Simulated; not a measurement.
Reactions of CH₆AlFSi (`F[SiH2][CH2][AlH2]`).

Gas-phase electronic energies from the program, PBE0-D4/def2-TZVP geometries. CCSD(T)/CBS adds triple-zeta CCSD(T) − MP2 to the extrapolated MP2 energy (def2 sets, frozen cores). This one scheme is used for every species. Double bonds are as drawn, so ΔE can hold a change between cis and trans. Triplets are unrestricted, without spin–orbit coupling. def2 core potentials past Kr. For I outer-core shells are correlated without core-valence functions, which leaves a few kJ/mol of doubt a bond. One conformer a species, not always the lowest.

```json
{"reaction": "`F[SiH2][CH2][AlH2]` + `C/C=C/S` → `C/C=C\\[S][AlH2]` + `C[SiH2]F`", "CCSD(T)/CBS(def2) (kJ/mol)": "?"}
{"reaction": "`F[SiH2][CH2][AlH2]` → `F[SiH2][AlH2]` + `[CH2]` (triplet)", "CCSD(T)/CBS(def2) (kJ/mol)": "511"}
{"reaction": "`F[SiH2][CH2][AlH2]` + HI → `[AlH2][I]` + `C[SiH2]F`", "CCSD(T)/CBS(def2) (kJ/mol)": "-147"}
{"reaction": "`F[SiH2][CH2][AlH2]` + `NBO` → `NBOC[SiH2]F` + `[AlH3]`", "CCSD(T)/CBS(def2) (kJ/mol)": "136"}
```

Q: Fill in the missing values. (Estimate.)

A: Computed: `F[SiH2][CH2][AlH2]` + `C/C=C/S` → `C/C=C\[S][AlH2]` + `C[SiH2]F`: -104.0 kJ/mol.

Largest T1 diagnostic: 0.012, for `NBOC[SiH2]F`.

Wall-clock times of runs on species here: PBE0-D4/def2-TZVP vibrational analysis (9 runs), 1.9 s to 2.9 min each. They ran on 2 to 4 threads of various AMD EPYC and Arm Neoverse processors (where recorded). Some shared hosts; development build.
